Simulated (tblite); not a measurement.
Compound: C₆H₅ClNO (doublet state).
SMILES with atom numbers: `[CH3:1][O:2][c:3]1[c:4][cH:5][n:6][c:7]([Cl:8])[cH:9]1` (hydrogens: H10, H11, H12 on C1; H13 on C5; H14 on C9)

Geometry (GFN2-xTB, Å), atoms numbered from 1 in this order:
```xyz
14
C6H5ClNO angstrom
C     -2.4341    0.2295    0.0731
O     -1.5174   -0.8420    0.0737
C     -0.2104   -0.5828   -0.0757
C      0.6897   -1.6386   -0.0700
C      2.0280   -1.4786   -0.2126
N      2.5318   -0.2516   -0.3689
C      1.7158    0.7740   -0.3802
Cl     2.4501    2.3200   -0.5866
C      0.3379    0.6981   -0.2402
H     -2.2394    0.9226    0.8971
H     -3.4129   -0.2270    0.2088
H     -2.4149    0.7722   -0.8767
H      2.7396   -2.2882   -0.2090
H     -0.2644    1.5920   -0.2597
```

Level: GFN2-xTB in tblite, geometry and Hessian alike; calculated harmonic values, unscaled, isolated species. The method is semi-empirical: single wavenumbers can be off by several per cent or more. One conformer, not necessarily the lowest. Open shells enter through the occupations alone, without spin polarisation, and single modes of such species can be off by tens of per cent.

Harmonic wavenumbers (cm⁻¹): 105.1, 151.9, 169.6, 218.8, 248.2, 310.0, 385.0, 395.6, 428.0, 517.6, 579.6, 651.8, 664.2, 808.8, 865.7, 869.1, 970.3, 1062.8, 1092.0, 1118.1, 1148.7, 1201.1, 1218.2, 1299.9, 1369.5, 1393.2, 1410.5, 1455.5, 1466.7, 1473.5, 1584.7, 2946.1, 2956.0, 3035.6, 3096.5, 3101.2.

A = 2493, B = 977.0, C = 705.1 MHz; mass 142.006 u (most abundant isotopes); point group Cs, symmetry number 1; spin multiplicity 2.

Problem. Zero-point energy?

Solution. ½Σν̃ = 20885 cm⁻¹ = 59.71 kcal/mol.

Problem. Entropy at 298.15 K, 1 bar (ideal gas, RRHO, classical rotation)?

Solution. Translation 40.79, rotation 29.62, vibration 19.29, spin (R ln 2) 1.38: S = 91.1 cal/(mol K).

Problem. And Cp and H(298.15 K) − H(0)?

Solution. Cp = 31.84 cal/(mol K), of which vibrations give 23.89 (their classical limit is 36 R = 71.5); H(298.15 K) − H(0) = 5.75 kcal/mol without the zero-point energy, 3.38 from vibrations.

Problem. Which modes carry the vibrational entropy at 298.15 K?

Solution. 105.1 cm⁻¹: 3.36; 151.9 cm⁻¹: 2.65; 169.6 cm⁻¹: 2.44; 218.8 cm⁻¹: 1.97; 248.2 cm⁻¹: 1.74; 310.0 cm⁻¹: 1.36 cal/(mol K); the other 30 give 5.77 together.

Problem. Blend soft modes into free rotors: weight 1/[1 + (100 cm⁻¹/ν̃)⁴] for the oscillator and the rest for a rotor with moment μB/(μ + B), μ = h/(8π²ν), B = 10⁻⁴⁴ kg m². What vibrational entropy results?

Solution. 19.02 cal/(mol K) in place of 19.29, which changes −T·S at 298.15 K by +0.08 kcal/mol.

Problem. How do the functions run with temperature in this model?

Solution. 
```
T (K)  S (cal/(mol K))  Cp (cal/(mol K))  H − H(0) (kcal/mol)  G − H(0) (kcal/mol)  ln q(vib)
  150             73.8              19.7                 1.92                -9.14       1.30
  250             85.8              28.0                 4.31               -17.14       3.08
  400            101.5              39.4                 9.39               -31.21       5.97
  600            119.8              50.9                18.50               -53.39       9.86
  900            142.6              61.1                35.44               -92.88      15.39
```

q(vib) and H(0) count from the zero-point level.

Problem. What must be added to the electronic energy to get the Gibbs energy at 298.15 K and 1 bar?

Solution. ZPE + [H(298.15 K) − H(0)] − T·S = 59.71 + 5.75 − 27.15 = 38.31 kcal/mol.

Hindered rotation and anharmonicity are outside this model. Other conformers, if any are populated, would add a mixing term that is left out.

On Arm Neoverse V1, one thread, shared host with 32 logical CPUs at a one-minute load of 38, this took 0.51 s. This covers the Hessian and the dipole derivatives.
